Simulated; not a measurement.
All-electron atom: Po V in [Xe] 4f14 5d10 6s1 6p1 (not the ground configuration). Calculated with a radial shooting solver on a logarithmic mesh with Libxc functionals: scalar-relativistic Kohn-Sham, r2SCAN, spin-polarised, spherical densities, finite nucleus; open shells are filled with parallel spins first (spin-orbit coupling, left out, can overturn this in heavy ions); meta-GGA in the generalised Kohn-Sham scheme; Fermi nuclear charge, rms radius 5.5628 fm.

Normalised radial functions P(r) = r R(r), r in bohr:

r,5s down
0.002642,0.1884
0.00358,0.2159
0.004814,0.2363
0.006472,0.2426
0.008701,0.2239
0.01179,0.1652
0.01585,0.0596
0.02132,-0.0909
0.02889,-0.2601
0.03884,-0.3660
0.05222,-0.3143
0.07021,-0.0465
0.09515,0.3476
0.1279,0.5271
0.172,0.1984
0.2312,-0.4713
0.3134,-0.7457
0.4213,-0.0991
0.5665,0.9175
0.7616,1.3442
1.032,0.9609
1.388,0.3953
1.866,0.0900
2.529,0.0092
3.4,0.0004
4.571,0.0000
6.145,0.0000

5s down: eigenvalue -217.25 eV, 4 radial nodes at r = 0.0180, 0.0729, 0.189, 0.434 bohr, <r> = 0.812 bohr, 90 % of the charge inside 1.15 bohr.

Run time: the calculation behind this took 0.33 s (wall time) on one thread (processor not recorded).
